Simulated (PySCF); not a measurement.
Compound: In(NHMe2)2H3, C₄H₁₇InN₂.
Geometry (PBE0-D3(BJ)/def2-SVP, Å), atoms numbered from 1 in this order:
```xyz
24
C4H17InN2 angstrom
In    -0.0956   -0.1603   -0.0086
N     -0.0778   -0.1941    2.5149
C     -1.4339   -0.3155    3.0155
C      0.6361    0.9535    3.0412
H      0.4417   -1.0465    2.7177
H     -1.9062   -1.2130    2.5915
H     -2.0208    0.5558    2.6854
H     -1.4863   -0.3678    4.1205
H      0.6800    0.9679    4.1478
H      1.6610    0.9679    2.6434
H      0.1362    1.8754    2.7057
N     -0.1192   -0.1690   -2.5309
C      0.5060   -1.3844   -3.0178
C      0.4746    1.0433   -3.0613
H     -1.1160   -0.1863   -2.7408
H     -0.0041   -2.2598   -2.5914
H      1.5533   -1.4119   -2.6793
H      0.4973   -1.4653   -4.1223
H      0.4660    1.0830   -4.1681
H     -0.0581    1.9210   -2.6687
H      1.5206    1.1101   -2.7243
H      1.6615   -0.1487   -0.0459
H     -0.9807    1.3566    0.0360
H     -0.9630   -1.6905   -0.0110
```

Computed at PBE0/pcSseg-1 (def2-TZVP on In) (PySCF, non-relativistic but for the core potentials past Kr), with Q(14N) = 0.02044 b: N2, 14N (I = 1): χzz = -4.806 MHz, η = 0.122.

Q: Find the zero-field quadrupole resonance frequencies of 14N at N2.

A: From ν± = (3/4)|χ|(1 ± η/3) and ν0 = |χ|η/2: ν+ 3.751 MHz, ν− 3.457 MHz, ν0 0.294 MHz (nitrogen bonded to 2 C, In and H).

In a crystal, neighbours and librations shift these lines. Isolated species at its PBE0-D3(BJ)/def2-SVP geometry, gas phase. Atoms past krypton carry effective core potentials; spin–orbit coupling is left out. The basis is small and wasn't made for field gradients, so the couplings can be 20 % off.

The PBE0/pcSseg-1 In:def2-TZVP NMR shielding run behind this (24 atoms in its input) took 56 s on one thread of Arm Neoverse V2, with a peak memory of 1.2 GiB. The host was shared, so the time is rough.
